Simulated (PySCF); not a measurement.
## At₂⁺ from Hartree–Fock to correlated methods

State: ²Πg (doublet), unpaired electrons π ↑. Set-up: basis At def2-SVP with ECP60; scalar-relativistic core potentials; PySCF 2.14. De refers to At⁺ + At in their high-spin ground configurations, without counterpoise correction. The functionals are run spin-unrestricted.

| Level | Re (Å) | ωe (cm⁻¹) | De (eV) | CPU s a point (SCF and correlation, without the integrals) |
| --- | --- | --- | --- | --- |
| UHF | 2.772 | 191 | 0.63 | 0.13 |
| UHF-MP2 | 2.833 | 166 | 2.14 | 0.28 |
| UHF-SCS-MP2 | 2.834 | 165 | 1.97 | n/a |
| UHF-CCSD | 2.832 | 168 | 1.91 | n/a |
| UHF-CCSD(T) | 2.848 | 161 | 2.06 | 6.7 |
| PBE | 2.827 | 165 | 3.09 | 0.74 |
| PBEsol | 2.801 | 172 | 3.31 | 0.49 |
| r²SCAN | 2.809 | 172 | 2.71 | 0.93 |
| PBE0 | 2.788 | 178 | 2.66 | 1 |
| M06 | 2.840 | 165 | 3.04 | 1 |
| BHandHLYP | 2.789 | 180 | 2.18 | 0.52 |
| CAM-B3LYP | 2.787 | 181 | 2.39 | 1.1 |

**Question.** Which functional lies closest to UHF-CCSD(T) in De, which farthest, and by how much do they differ from it?

**Answer.** Closest is BHandHLYP (-5.9 pm in Re, +11.8 % in ωe, +0.12 eV in De against UHF-CCSD(T) in the same basis), farthest PBEsol (-4.7 pm in Re, +6.8 % in ωe, +1.25 eV in De). CCSD(T) converges more slowly with the basis than the functionals do and binds too weakly in this one, so the order can change at the basis-set limit.

**Question.** What does the step from GGA to meta-GGA do here, going from PBE to r²SCAN?

**Answer.** r²SCAN less PBE: -1.8 pm in Re, +4.2 % in ωe, -0.38 eV in De. 

**Question.** What does second-order correlation do here, going from UHF to UHF-MP2?

**Answer.** UHF-MP2 less UHF: +6.1 pm in Re, -13.1 % in ωe, +1.51 eV in De. Correlation nearly always deepens the well. The bond lengthens, as in strong covalent bonds, where excitations into antibonding orbitals dominate.

Correlated steps freeze 8 core orbitals. Correlated levels converge slowly with the basis: in double zeta they bind strong bonds too weakly, by up to about 1 eV, and carry superposition errors of some tenths. These are scalar-relativistic numbers at best; spin–orbit coupling would shift them, the dissociation energy most. Counting both spins, an empty level lies below a filled one in some of these solutions, because spin and occupation are held. The state was picked by a PBE0 search and need not be the measured ground state.

The whole job (state search and all levels along the bond) took about 2.6 min on 1 thread of Arm Neoverse V1 (shared host), peak memory 0.63 GiB.
